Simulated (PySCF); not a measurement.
The aim was a calculation of C2H5O, charge -1, singlet, geometry from GFN2-xTB (in this run its highest filled SCF level lies above zero, so its values depend strongly on the basis, on diffuse functions most of all) with MP2/STO-3G (PySCF).

Here is a job for PySCF.
```python
from pyscf import gto, scf, mp

mol = gto.Mole()
mol.atom = '''
    C     1.11701280   -0.45538201    0.16584940
    C     0.08054857    0.68537464    0.06351505
    O    -1.26679294    0.00053142   -0.21741353
    H    -1.54067912   -0.29799928    0.65522787
    H     0.27418481    1.16455386   -0.94448532
    H     2.12245125   -0.01877928    0.23543440
    H     0.95379974   -1.03911597    1.08571755
    H     1.13921864   -1.19286638   -0.66877288
'''
mol.basis = 'sto-3g'
mol.charge = -1
mol.verbose = 4
mol.build()

mf = scf.RHF(mol)
mf.kernel()

pt = mp.MP2(mf, frozen=6)
pt.kernel()
print('E(MP2) = %.10f' % pt.e_tot)
```

What the program printed (banner, timings and long lists left out):

```
PySCF version 2.14.0

[INPUT] verbose = 4
[INPUT] num. atoms = 8
[INPUT] num. electrons = 26
[INPUT] charge = -1
[INPUT] spin (= nelec alpha-beta = 2S) = 0
[INPUT] symmetry False subgroup None
[INPUT] Mole.unit = angstrom
[INPUT] Symbol           X                Y                Z      unit          X                Y                Z       unit  Magmom
[INPUT]  1 C      1.117012800000  -0.455382010000   0.165849400000 AA    2.110848269634  -0.860547280954   0.313409943923 Bohr   0.0
[INPUT]  2 C      0.080548570000   0.685374640000   0.063515050000 AA    0.152214737025   1.295170362322   0.120026049288 Bohr   0.0
[INPUT]  3 O     -1.266792940000   0.000531420000  -0.217413530000 AA   -2.393891713133   0.001004238257  -0.410852027475 Bohr   0.0
[INPUT]  4 H     -1.540679120000  -0.297999280000   0.655227870000 AA   -2.911461582636  -0.563137024518   1.238201223482 Bohr   0.0
[INPUT]  5 H      0.274184810000   1.164553860000  -0.944485320000 AA    0.518134198416   2.200687852705  -1.784818583472 Bohr   0.0
[INPUT]  6 H      2.122451250000  -0.018779280000   0.235434400000 AA    4.010851575241  -0.035487696017   0.444906536301 Bohr   0.0
[INPUT]  7 H      0.953799740000  -1.039115970000   1.085717550000 AA    1.802420286281  -1.963644594962   2.051708818134 Bohr   0.0
[INPUT]  8 H      1.139218640000  -1.192866380000  -0.668772880000 AA    2.152811225599  -2.254190761401  -1.263797582737 Bohr   0.0

nuclear repulsion = 72.1472498905494
number of shells = 14
number of NR pGTOs = 60
number of NR cGTOs = 20
basis = sto-3g
ecp = {}

******** <class 'pyscf.scf.hf.RHF'> ********
method = RHF
initial guess = minao
damping factor = 0
level_shift factor = 0
DIIS = <class 'pyscf.scf.diis.CDIIS'>
diis_start_cycle = 1
diis_space = 8
diis_damp = 0
SCF conv_tol = 1e-09
SCF conv_tol_grad = None
SCF max_cycles = 50
direct_scf = True
direct_scf_tol = 1e-13
Set gradient conv threshold to 3.16228e-05
Initial guess from minao.
init E= -151.36848832478
  HOMO = -0.076544567233286  LUMO = 0.324500460253283  gap/eV = 10.91299
cycle= 1 E= -151.184165771783  delta_E= 0.184  |g|= 0.47  |ddm|= 3.28
  HOMO = 0.210299167655219  LUMO = 0.904061925287088  gap/eV = 18.87825
cycle= 2 E= -151.274284856994  delta_E= -0.0901  |g|= 0.0737  |ddm|= 0.802
  HOMO = 0.139068464796591  LUMO = 0.867799342693495  gap/eV = 19.82978
cycle= 3 E= -151.276789563709  delta_E= -0.0025  |g|= 0.0219  |ddm|= 0.144
  HOMO = 0.127148688134378  LUMO = 0.864927494918002  gap/eV = 20.07598
cycle= 4 E= -151.277142559949  delta_E= -0.000353  |g|= 0.00684  |ddm|= 0.0678
  HOMO = 0.129250224994802  LUMO = 0.866830322754167  gap/eV = 20.07058
cycle= 5 E= -151.277182682431  delta_E= -4.01e-05  |g|= 0.00147  |ddm|= 0.0266
  HOMO = 0.129007493921427  LUMO = 0.866746637828523  gap/eV = 20.07490
cycle= 6 E= -151.277184929278  delta_E= -2.25e-06  |g|= 0.000234  |ddm|= 0.00666
  HOMO = 0.129015644193866  LUMO = 0.866749453261147  gap/eV = 20.07476
cycle= 7 E= -151.277184986159  delta_E= -5.69e-08  |g|= 4.63e-05  |ddm|= 0.000933
  HOMO = 0.129021354926727  LUMO = 0.866748015088309  gap/eV = 20.07456
cycle= 8 E= -151.277184988125  delta_E= -1.97e-09  |g|= 1e-05  |ddm|= 0.000173
  HOMO = 0.129022258812686  LUMO = 0.866746886218288  gap/eV = 20.07451
cycle= 9 E= -151.277184988202  delta_E= -7.68e-11  |g|= 2.43e-06  |ddm|= 3.18e-05
  HOMO = 0.12902167634373  LUMO = 0.866746989300243  gap/eV = 20.07453
Extra cycle  E= -151.277184988206  delta_E= -3.64e-12  |g|= 9.73e-07  |ddm|= 4.91e-06
converged SCF energy = -151.277184988206

******** <class 'pyscf.mp.mp2.RMP2'> ********
nocc = 7, nmo = 14
frozen orbitals 6
E(RMP2) = -151.350031431443  E_corr = -0.0728464432367558
E(SCS-RMP2) = -151.359145004882  E_corr = -0.0819600166767035
E_corr(same-spin) = -0.00629505600854255
E_corr(oppo-spin) = -0.0665513872282133
E(MP2) = -151.3500314314
```

Question: Diagnose this run.

Answer: frozen counts orbitals, but it was given the number of core electrons (6), so valence orbitals were frozen along with the C and O 1s cores. The run ends without an error, but with the wrong result: -151.35003 Eh against -151.40335 Eh for the correct input (33.46 kcal/mol). Signs: MP2 correlation energy -0.0728 Eh in place of -0.1262 Eh. Mend: give the number of core orbitals, or none as in the mended run.
```diff
-pt = mp.MP2(mf, frozen=6)
+pt = mp.MP2(mf)
 pt.kernel()
```
